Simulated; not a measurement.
The same group exchange along the group S, Se, Te.

Program: an electronic-structure code. Geometries: PBE0-D4/def2-TZVP. ΔE: electronic, gas phase. CCSD(T)/CBS is the MP2 limit (def2-TZVPP, def2-QZVPP) plus CCSD(T) − MP2 in def2-TZVPP, frozen cores. This one scheme is used for every species. DFT in def2-TZVPP. def2 core potentials past Kr. For Ge, Se, Te outer-core shells are correlated without core-valence functions, which leaves a few kJ/mol of doubt a bond. Scalar relativity is left out up to krypton. One conformer a species, not always the lowest.

| reaction | ωB97M-V (kJ/mol) | B2PLYP (kJ/mol) | CCSD/CBS(def2) (kJ/mol) | r2SCAN-D4 (kJ/mol) |
| --- | --- | --- | --- | --- |
| `FC#CS` + `C=[CH][GeH3]` → `C=[C](S)[GeH3]` + `C#CF` | -12 | -9 | -15 | -12 |
| `FC#C[SeH]` + `C=[CH][GeH3]` → `C=[C]([GeH3])[SeH]` + `C#CF` | -11 | -9 | -15 | -13 |
| `FC#C[TeH]` + `C=[CH][GeH3]` → `C=[C]([GeH3])[TeH]` + `C#CF` | 2 | 3 | -2 | -1 |

Question: Give the CCSD(T)/CBS values in the same order. (Estimate.)

Answer: The calculation gave: -17, -17, -5 kJ/mol.

Largest T1 diagnostic: 0.013, for `FC#CS`.

Wall times of runs on species here (4 to 10 atoms): PBE0-D4/def2-TZVPP single point (8 runs), 1.2 to 6.5 s each; CCSD(T)/def2-TZVPP single point (8 runs), 9.1 s to 5.1 min each. They ran on 2 to 4 threads of various AMD EPYC and Arm Neoverse processors (where recorded). Some hosts were shared, so the times are rough. The program was a development build.
